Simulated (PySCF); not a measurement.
# Computed properties of DMAc (C4H9NO), SMILES C(=O)(N(C)C)C

DMAc (C₄H₉NO), SMILES CC(=O)N(C)C. The structure is a stationary point at B3LYP-D3(BJ)/def2-SVP. Other conformers were not sampled. All values are computed for the isolated molecule unless a solvent is named; none is compared with measurement here.

**Structure.** The optimised structure has Cs symmetry. All 39 harmonic modes at B3LYP-D3(BJ)/def2-SVP (PySCF) are real, so it is a minimum. With heavy atoms numbered as in [CH3:1][N:2]([CH3:3])[C:4]([CH3:5])=[O:6], the shortest bond between them is C4–O6 at 1.221 Å and the longest C4–C5 at 1.523 Å.

**Vibrations.** The strongest infrared lines (harmonic, unscaled, degenerate partners summed) lie at 1784 cm⁻¹ (332 km/mol, C 65 %, O 32 %), 1427 cm⁻¹ (152 km/mol, H 52 %, C 28 %, N 19 %), 3005 cm⁻¹ (83 km/mol, H 97 %). The softest mode is at 61 cm⁻¹ and the zero-point energy is 81.3 kcal/mol.

**Electronic structure.** B3LYP/def2-TZVP (PySCF) places the frontier levels at -6.71 and 0.50 eV, a gap of 7.21 eV, and gives a dipole moment of 3.79 D and a mean polarisability of 61.6 bohr³.

**Excitations.** TDDFT-ωB97X/def2-SVPD (PySCF) has S1 at 5.82 eV (213 nm, f = 0.001, dark); the most intense of the 10 singlets computed lies at 7.14 eV (f = 0.29). T1 (TDA) is at 5.31 eV. No vertical singlet excitation falls in the visible range (under 3.1 eV).

**NMR.** GIAO shifts at PBE0/pcSseg-1 (PySCF) (non-relativistic, atoms alike by connectivity averaged): ¹³C from 25.3 to 171.2 ppm against TMS; ¹H from 2.3 to 3.2 ppm against TMS.
